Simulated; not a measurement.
One composition, many first guesses: H9Si4, drawn as [SiH3][Si]([SiH3])[SiH3]. Multiplicity 2 throughout.

Start A:

```xyz
13

Si     2.0054     1.1578     0.0000
Si    -0.0004    -0.0003     0.0000
Si    -2.0062     1.1578     0.0000
Si    -0.0004    -2.3164     0.0000
H      3.2770     1.8919     0.0000
H      2.7397    -0.1141     0.0000
H      1.2718     2.4284     0.0000
H     -3.2765     1.8912     0.0000
H     -2.7390    -0.1115     0.0000
H     -1.2710     2.4311     0.0000
H     -0.0004    -3.7832     0.0000
H     -1.4669    -2.3164     0.0000
H      1.4666    -2.3164     0.0000
```
Charge 0, spin multiplicity 2.

The numbers are results of B3LYP (VWN5)/def2-TZVP, unrestricted, not measurements.

|  | start | first stationary point | final structure | point group; torsions Si1-Si2-Si3-H8, Si1-Si2-Si4-H11 (°) | ΔE (kcal/mol) |
|---|---|---|---|---|---|
| A | flat 2D drawing taken as the geometry | saddle of order 3 or more (Cs; mode on H) | separated H6Si3 + H3Si (closest contact H···H 6.7 Å) | C1 | 52.2 |
| B | torsions set: Si1-Si2-Si3-H8 = -60 deg, Si1-Si2-Si4-H11 = 60 deg | minimum | same bonds | C3v; -48, 49 | 0.0 |
| C | torsions set: Si1-Si2-Si3-H8 = -60 deg, Si1-Si2-Si4-H11 = 90 deg | minimum | same bonds | C3v; -48, 49 | 0.0 |
| D | torsions set: Si1-Si2-Si3-H8 = -60 deg, Si1-Si2-Si4-H11 = 180 deg | minimum | same bonds | C3v; -48, 169 | 0.0 |
| E | torsions set: Si1-Si2-Si3-H8 = 60 deg, Si1-Si2-Si4-H11 = 0 deg | minimum | same bonds | C3v; 71, 48 | 0.0 |
| F | reference geometry (rough xTB geometry) | minimum | same bonds | C3v; -48, 168 | 0.0 |
| G | torsions set: Si1-Si2-Si3-H8 = 180 deg, Si1-Si2-Si4-H11 = 60 deg | minimum | same bonds | C3v; -168, 49 | 0.0 |

A symmetric start tends to keep its symmetry and may stop on a saddle point; such points were followed down their imaginary modes. ΔE is the electronic energy of the final structure above the lowest one found. Bonds are judged by distance (1.2 times the sum of covalent radii, 1.32 for bridging hydrogen, 1.5 where pieces are held stiffly; atoms across a flat four-ring of two O, N, S or halogen bridges, and doubly bridged s-block atoms, are not joined). An optimiser finds the nearest stationary point, so a lower structure may exist.
A: Which piece holds the spin is not read from the run.
A: Distances between the pieces and their soft modes are only loosely converged.
